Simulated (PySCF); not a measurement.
SMILES c1c(O)ccc[c]1, doublet (B3LYP/def2-SVP optimised geometry):

```
12

O      0.747    -2.305     0.000
C      0.117    -1.104     0.000
C     -1.294    -1.104     0.000
C     -1.907     0.127     0.000
C     -1.286     1.361     0.000
C      0.119     1.332     0.000
C      0.813     0.117     0.000
H      1.704    -2.169     0.000
H     -1.834    -2.054     0.000
H     -1.835     2.305     0.000
H      0.682     2.271     0.000
H      1.907     0.113     0.000
```

Calculation: PySCF with unrestricted B3LYP/def2-TZVP.

**Question.** What are the frontier orbital energies (α orbitals alone; a β orbital can be the lowest empty one) and the dipole moment?

**Answer.** HOMO-2 -7.30 eV, HOMO-1 -6.80 eV, HOMO -6.47 eV, LUMO -0.60 eV, LUMO+1 -0.21 eV; dipole moment 2.16 D.

On the same geometry unrestricted PBE/def2-TZVP in PySCF gives HOMO-2 -6.49 eV, HOMO-1 -5.64 eV, HOMO -5.56 eV, LUMO -1.30 eV, LUMO+1 -0.92 eV; dipole moment 2.20 D.

Meta-Löwdin charges at B3LYP/def2-TZVP: O1 -0.46, C2 0.23, C3 -0.17, C4 0.00, C5 -0.16, C6 -0.09, C7 -0.19, H8 0.35, H9 0.14, H10 0.13, H11 0.12, H12 0.11.
